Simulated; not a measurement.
Basis sets compared for Al(NH3)Me3 (C3H12AlN). Charge 0, multiplicity 1. Geometry PBE-D4/def2-SVP. The program on 4 threads of Arm Neoverse N1 on a shared host; times are rough, and most runs start from earlier orbitals.

Cartesian coordinates in Å:
```
Al 0.171 0.215 0.043
C 1.164 -0.462 1.635
C -1.171 1.658 0.350
C 1.140 0.225 -1.700
N -1.127 -1.413 -0.283
H -0.610 -2.280 -0.488
H -1.760 -1.245 -1.078
H -1.719 -1.601 0.539
H 1.936 0.272 1.957
H 1.712 -1.412 1.444
H 0.515 -0.629 2.524
H -0.664 2.624 0.568
H -1.839 1.464 1.219
H -1.824 1.850 -0.530
H 0.473 0.382 -2.577
H 1.720 -0.705 -1.890
H 1.881 1.056 -1.732
```

Binding counts from free atoms (Al doublet, C triplet, N quartet, H doublet) in the same basis, without a counterpoise term.

```csv
level,functions,energy (Eh),HOMO (eV),LUMO (eV),binding per atom (eV),wall time
PBE-D4/def2-SVP,134,-418.1829,-5.38,-0.50,3.74,2.1 s
PBE0-D4/def2-SVP,134,-418.2457,-6.70,0.39,3.71,2.6 s
```

Q: Estimate the rows for PBE-D4/def2-TZVP (with forces), PBE0-D4/def2-TZVP.

A: 
```
                         level  functions  energy (Eh)  HOMO (eV)  LUMO (eV)  binding per atom (eV)  wall time
PBE-D4/def2-TZVP (with forces)        233    -418.4701      -5.52      -0.99                   3.72      4.5 s
             PBE0-D4/def2-TZVP        233    -418.5243      -6.79      -0.16                   3.69      6.5 s
```
